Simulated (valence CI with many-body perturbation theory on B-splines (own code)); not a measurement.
# Db40+: calculated level list

Calculated by configuration interaction combined with many-body perturbation theory (CI+MBPT): five valence electrons over a frozen Dirac-Fock core [Kr] 4d10 4f14, a basis of 11 s, 11 p, 10 d, 8 f, 5 g, 2 h functions for each j, with the one-electron correlation potential Σ1 (screened to all orders), the two-electron term Σ2, the three-electron term Σ3, Breit, model QED; selected single and double excitations, second order for the rest, scaled by the run's own slope (own B-spline code, finite nucleus).

No measured spectrum was set against this ion. As an estimate, large intervals hold to a few tenths of a per cent, small ones and those within an open d or f shell to about a per cent. The list stops below the first excitations out of the core. The start configuration was taken from a lighter ion of the sequence.

Levels 1 to 9 of 9, with energies above the lowest level, (5s^2 5p1/2^2 5p3/2) J=3/2. "Leading %" is the weight of the configuration and term that name the level; weights of strongly mixed levels are sums over their largest components and can fall short, so below about 35 % the name and the second component can differ from the true leading terms, or belong to a minority configuration. In the jj column 3d3/2^4 stands for four electrons in 3d with j = 3/2. Lifetimes count E1, E2, E3, M1 and M2 decay at the calculated energies, and are blank where another channel may lead or the interval is too uncertain; long ones can be off by a factor of two.

| No. | Configuration | Term | J | E (eV) | Leading % | Leading jj | Lifetime | Second component |
| --- | --- | --- | --- | --- | --- | --- | --- | --- |
| 1 | 5s2 5p3 | 2P° | 3/2 | 0.00 | 49 | 5s^2 5p1/2^2 5p3/2 (100 %) |  | 27 % 5s2 5p3 2D° |
| 2 | 5s2 5p2 5d | 2D | 3/2 | 146.35 | 42 | 5s^2 5p1/2^2 5d3/2 (99 %) | 23.6 ps | 33 % 5s2 5p2 5d 4F |
| 3 | 5s2 5p3 | 4S° | 3/2 | 166.69 | 55 | 5s^2 5p1/2 5p3/2^2 (100 %) | 23.1 ns | 44 % 5s2 5p3 2D° |
| 4 | 5s2 5p3 | 2D° | 5/2 | 170.73 | 99 | 5s^2 5p1/2 5p3/2^2 (99 %) | 52.9 ns |  |
| 5 | 5s2 5p3 | 2P° | 1/2 | 176.18 | 99 | 5s^2 5p1/2 5p3/2^2 (99 %) | 31.2 ns |  |
| 6 | 5s2 5p2 5d | 2D | 5/2 | 181.68 | 35 | 5s^2 5p1/2^2 5d5/2 (99 %) | 1.86 ps | 19 % 5s2 5p2 5d 4D |
| 7 | 5s 5p4 | 4P | 5/2 | 263.00 | 68 | 5s 5p1/2^2 5p3/2^2 (97 %) | 2.33 ps | 29 % 5s 5p4 2D |
| 8 | 5s 5p4 | 2S | 1/2 | 274.75 | 62 | 5s 5p1/2^2 5p3/2^2 (96 %) | 1.04 ps | 25 % 5s 5p4 4P |
| 9 | 5s 5p4 | 2P | 3/2 | 275.67 | 48 | 5s 5p1/2^2 5p3/2^2 (94 %) | 512 fs | 34 % 5s 5p4 2D |

The ionisation energy to 5s2 5p2 3P_0 of the next ion comes out as 1519.3 eV. All 9 levels together are meant to be complete up to 301.79 eV.

Time and hardware: the run behind this took 1.9 min of wall time on one thread of AMD EPYC 7R43 (Zen 3). The host was shared, so the time is rough.
